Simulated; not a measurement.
The input (input.yaml):

```yaml
crystal:
  periodic: [false, false, false]
  atoms:
    - { symbol: B, position_ang: [0.056779, -0.288741, 0.041656] }
    - { symbol: H, position_ang: [-0.138394, -0.531995, 1.205047] }
    - { symbol: F, position_ang: [1.300817, -0.109147, -0.379403] }
    - { symbol: O, position_ang: [-0.915432, -0.260775, -0.888488] }
    - { symbol: H, position_ang: [-1.795087, -0.455985, -0.518234] }
    - { symbol: "N", position_ang: [-0.021819, 2.218956, 1.156036] }
    - { symbol: H, position_ang: [0.9332, 2.127888, 0.778818] }
    - { symbol: H, position_ang: [-0.648226, 2.323307, 0.34378] }
    - { symbol: H, position_ang: [-0.241938, 1.292492, 1.586588] }
basis:
  gaussian: { orbitals: def2-SVP }
hamiltonian:
  xc: lda
relax:
  f_tol: 0.03
  max_steps: 50
output:
  orbitals: {}
```

Run as:

```bash
$ dft run input.yaml --threads 1 --pin off --max-ram 2048MiB --backend cpu --events-out ev --progress --plain --runs-dir out
```

Hardware: 1 thread of Arm Neoverse V1, with other jobs on the host.

Task: Roughly how long does this run take, and how much memory?

Result: 24 s, with a peak of 0.14 GiB, for 13 ionic steps.
